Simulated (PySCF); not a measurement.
## How a change of structure moves an absorption spectrum

The calculation used TDDFT PBE0/def2-SVPD, vertical, gas phase, core orbitals frozen in the response in PySCF. Geometries: GFN2-xTB; one conformer of each isolated species. Triplets are in the Tamm–Dancoff approximation.

Parent: `O[Si@H]1CN[SiH2]N1`, with lowest singlet excitation energy 5.64 eV, HOMO–LUMO gap 6.86 eV, LUMO energy 0.23 eV, lowest triplet energy 5.37 eV, HOMO energy -6.63 eV, mean static polarisability 77.0 au. Its spectrum: 5.64 eV (f 0.008); 5.79 eV (f 0.002); 6.41 eV (f 0.016); 6.45 eV (f 0.002); 6.78 eV (f 0.003).

Shifts from the parent:

```csv
change,SMILES,Δ S1 (eV),Δ gap (eV),Δ LUMO (eV),Δ T1 (eV),Δ HOMO (eV),Δ α (au)
H on Si replaced by OH,O[Si@@H]1NC[Si@H](O)N1,+0.33,+0.01,-0.01,+0.42,-0.01,+2.6
H on Si replaced by CHO,O=C[Si@@H]1NC[Si@H](O)N1,-2.61,-1.77,-1.88,-3.07,-0.12,+14.3
H on Si replaced by CH3,C[Si@@H]1NC[Si@H](O)N1,+0.23,+0.13,+0.15,+0.25,+0.02,+12.3
```

(1) Predict the same shifts for this change: H on Si replaced by NH2 (`N[Si@@H]1NC[Si@H](O)N1`).

Answers

(1) Δ lowest singlet excitation energy +0.35 eV, Δ HOMO–LUMO gap +0.21 eV, Δ LUMO energy +0.14 eV, Δ lowest triplet energy +0.43 eV, Δ HOMO energy -0.08 eV, Δ mean static polarisability +7.9 au. Spectrum: 5.98 eV (f 0.001); 6.33 eV (f 0.015); 6.50 eV (f 0.018); 6.62 eV (f 0.035); 6.94 eV (f 0.067). S1 falls most with H on Si replaced by CHO (-2.61 eV), and it rises most with H on Si replaced by NH2 (+0.35 eV). S1 is simply the lowest singlet of each species and needn't be the same kind of state throughout. Over these 4 changes the shifts of S1 and of the HOMO–LUMO gap correlate with r = 1.00.

Without π bonds the low states are Rydberg-like; a valence basis with one diffuse set may place them up to an eV too high.

Cost: 5 timed runs behind this (TDDFT PBE0/def2-SVPD; inputs of 14 to 17 atoms) needed 39 to 64 s of wall time each (median 53 s), on one thread of Arm Neoverse V1. The hosts were shared with other jobs, which can slow a run.
